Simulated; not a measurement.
The gradient vanishes at this geometry of H5Si3 (charge -1).

```xyz
8

Si     0.4451    -1.3267    -1.0172
Si     1.8559     0.0117    -0.0177
Si    -1.4132    -0.1531    -0.0964
H      3.3483    -0.1114    -0.1327
H      1.6392     1.1936     0.8860
H     -2.7170    -0.7629    -0.5426
H     -1.5926     1.2894    -0.4779
H     -1.5659    -0.1403     1.3985
```
Charge -1, spin multiplicity 1.

Q: Minimum or saddle, according to B3LYP (VWN5)-D3(BJ)/def2-TZVPD, restricted as run?

A: First-order saddle, 132i cm⁻¹. Harmonic wavenumbers (cm⁻¹): 132i, 126, 339, 365, 378, 482, 509, 514, 568, 913, 954, 965, 966, 2070, 2081, 2087, 2097, 2104. The lowest imaginary mode moves mainly H7, H8, H6. Stepping along it and relaxing lowers the energy by 6.62 kJ/mol: the bonds are kept (that point against this one: another conformation, H–Si–Si–Si torsions 0/122/123/180° against 0/63/180°), and the point group is then Cs (minimum). The finite-difference Hessian keeps the D3 coordination weights fixed. Another start of this set ends 1.47 kJ/mol lower than the final point ([SiH-]1[SiH2][SiH2]1; Cs).
